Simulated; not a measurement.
The numbers below are computed, except where a source is named.
Species: Rg0.9+. Configuration: [Hg] 5f14 6p(up 3, down 2.1) 6d10 7s1 (fractional occupations, a model configuration). Level of theory: scalar-relativistic Kohn-Sham, r2SCAN, spin-polarised, spherical densities, finite nucleus; open shells are filled with parallel spins first (spin-orbit coupling, left out, can overturn this in heavy ions); meta-GGA in the generalised Kohn-Sham scheme; Fermi nuclear charge, rms radius 6.05 fm (estimated from 0.836 A^(1/3) + 0.57 fm) (a radial shooting solver on a logarithmic mesh with Libxc functionals).

Radial electron density D(r) = 4 pi r^2 rho(r):

```
   r/bohr * D(r) (the largest magnitude, 231, reaches the edge; | marks zero)
0.0004511 |      *
0.0005252 |       *
0.0006163 |        *
0.0007175 |          *
0.0008353 |            *
0.0009802 |              *
 0.001141 |                *
 0.001328 |                   *
 0.001559 |                      *
 0.001815 |                         *
 0.002113 |                            *
 0.002479 |                               *
 0.002886 |                                  *
  0.00336 |                                     *
 0.003943 |                                       *
 0.004591 |                                        *
 0.005344 |                                         *
 0.006272 |                                        *
 0.007301 |                                       *
   0.0085 |                                     *
 0.009974 |                                   *
  0.01161 |                                  *
  0.01352 |                                  *
  0.01586 |                                    *
  0.01847 |                                        *
   0.0215 |                                             *
  0.02523 |                                                   *
  0.02937 |                                                      *
  0.03419 |                                                      *
  0.04013 |                                                  *
  0.04671 |                                              *
  0.05438 |                                           *
  0.06382 |                                            *
  0.07429 |                                                 *
  0.08649 |                                                      *
   0.1015 |                                                     *
   0.1182 |                                              *
   0.1376 |                                       *
   0.1614 |                                    *
   0.1879 |                                        *
   0.2188 |                                          *
   0.2567 |                                     *
   0.2989 |                           *
   0.3479 |                   *
   0.4083 |                *
   0.4753 |                 *
   0.5534 |                *
   0.6494 |             *
    0.756 |         *
   0.8801 |       *
    1.033 |     *
    1.202 |   *
      1.4 |  *
    1.643 | *
    1.912 | *
    2.226 |*
    2.612 |*
    3.041 *
     3.54 *
    4.155 *
    4.837 *
    5.631 *
    6.608 *
    7.693 *
```

D(r) has 5 maxima, at r = 0.00539, 0.0316, 0.0915, 0.215, 0.499 bohr, and minima at 0.0124, 0.0561, 0.156, 0.412 bohr, inside which lie 1.77, 10.54, 30.23, 62.73 electrons.

The calculation behind this took 0.3 s on one thread (processor not recorded).
